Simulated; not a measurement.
Reaction (formal exchange of groups at a Ge–Si bond): `C[SiH]([GeH3])C#N` + `O[SiH2][SiH3]` → `O[SiH2][SiH2][GeH3]` + `C[SiH2]C#N`

Gas-phase electronic energies from the program, PBE0-D4/def2-TZVP geometries. CBS: MP2 limit from def2 TZ/QZ plus the TZ coupled-cluster correction, frozen cores. DFT in def2-TZVPP. B3LYP here is the variant with VWN-RPA as its local correlation; programs differ in this. For Ge outer-core shells are correlated without core-valence functions, which leaves a few kJ/mol of doubt a bond. Scalar relativity is left out up to krypton. Each species was taken in one conformer, which may not be the lowest.

`C[SiH]([GeH3])C#N`:

Cartesian coordinates in Å:
```
C -0.638 -1.691 0.065
Si -0.538 0.115 -0.392
Ge 1.657 1.020 -0.213
C -1.600 1.073 0.789
N -2.230 1.670 1.548
H -0.269 -1.853 1.080
H -1.669 -2.044 0.011
H -0.031 -2.286 -0.621
H -1.108 0.375 -1.738
H 2.588 0.288 -1.194
H 2.186 0.818 1.214
H 1.652 2.517 -0.549
```

`O[SiH2][SiH3]`:

```xyz
9

O    -0.989   -0.152   -1.814
Si   -0.937   -0.379   -0.176
Si    1.146    0.198    0.741
H    -0.820    0.731   -2.145
H    -1.994    0.416    0.515
H    -1.219   -1.821    0.033
H     1.116    0.025    2.220
H     1.459    1.625    0.444
H     2.238   -0.643    0.181
```

`O[SiH2][SiH2][GeH3]`:

Z-matrix (Å, degrees):
```
Si
Si 1 2.335
O 1 1.654 2 105.8
H 1 1.493 2 109.8 3 -120.1
H 1 1.492 2 112.2 3 121.3
Ge 2 2.380 1 109.7 3 49.3
H 2 1.489 1 110.8 3 -71.9
H 2 1.490 1 108.8 3 169.3
H 3 0.958 1 117.8 2 179.2
H 6 1.538 2 110.0 1 54.3
H 6 1.539 2 111.0 1 174.1
H 6 1.536 2 110.4 1 -65.5
```

`C[SiH2]C#N`:

Cartesian coordinates in Å:
```
C 0.755 0.927 -0.395
Si -0.224 -0.650 -0.307
C -1.112 -0.713 1.320
N -1.655 -0.731 2.336
H 1.489 0.972 0.412
H 0.098 1.795 -0.313
H 1.287 0.987 -1.347
H 0.633 -1.858 -0.355
H -1.272 -0.731 -1.352
```

```csv
level,ΔE (kJ/mol)
PBE-D4,-6.4
B3LYP,-8.1
HF/def2-QZVPP,-11.2
HF/CBS(def2),-11.2
```

Question: What does CCSD(T)/CBS give? (An estimate is asked.)

Answer: the program gave: -9.4 kJ/mol. The listed levels differ from it by 3.0, 1.3, -1.8, -1.8 kJ/mol.

Largest T1 diagnostic among the species: 0.012.

CCSD(T)/CBS has its own doubt, a few kJ/mol and more with outer-core shells, so smaller differences from it don't rank the levels.

Wall-clock times of runs on species here (9 to 12 atoms): PBE-D4/def2-TZVPP single point (4 runs), 2.2 to 3.3 s each on 2 to 4 threads; PBE0-D4/def2-TZVPP single point (4 runs), 2.2 to 4.3 s each on 2 to 4 threads; MP2/def2-QZVPP single point (4 runs), 11 to 36 s each on 2 to 4 threads; PBE0-D4/def2-TZVP relaxation (4 runs), 15 to 70 s each on 2 to 4 threads; PBE0-D4/def2-TZVP vibrational analysis (3 runs), 80 s to 5.5 min each on 2 to 4 threads; CCSD(T)/def2-TZVPP single point (4 runs), 2.4 s to 5.4 min each on 2 to 4 threads, plus one NVIDIA H100 GPU for 2 of the runs. They ran on various AMD EPYC and Arm Neoverse processors (where recorded). Some hosts and some GPUs were shared, so the times are rough. The program was a development build.
